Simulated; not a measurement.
Coupled-cluster diagnostics for GaMe2(NH2) (C₂H₈GaN).

Geometry of the singlet (B3LYP-D4/def2-SVP):

```xyz
12

C     0.371   -1.073   -1.548
C     1.003    0.432    1.578
Ga   -0.129    0.061   -0.003
N    -1.785    0.833   -0.040
H    -0.409   -1.075   -2.325
H     0.536   -2.113   -1.222
H     1.312   -0.720   -2.001
H     0.477    1.047    2.325
H     1.920    0.966    1.276
H     1.318   -0.508    2.060
H    -2.454    0.725   -0.795
H    -2.160    1.425    0.695
```

Correlated methods freeze 12 core orbitals; core or outer-core shells of Ga are correlated, in sets that lack core-valence functions.

(1) Estimate the CCSD(T) correlation energy, the shares of MP2 and (T), T1 and the reference's ⟨S²⟩ for: charge 0, singlet, own geometry in def2-SVP; and the rough time on 2 threads of Arm Neoverse V1 on a shared host.

Results:

(1) 
```json
{"state": "charge 0, singlet, own geometry", "basis": "def2-SVP", "correlation (eV)": "-20.221", "MP2 share (%)": "92.4", "(T) share (%)": "2.9", "T1": "0.012", "⟨S²⟩ (pure)": "0.00 (0.00)", "wall time": "14 s"}
```
Customary marks for T1 are 0.02 (closed shells), 0.045 (open shells) and about 0.05 (3d metals). T1 stays under 0.02 throughout.
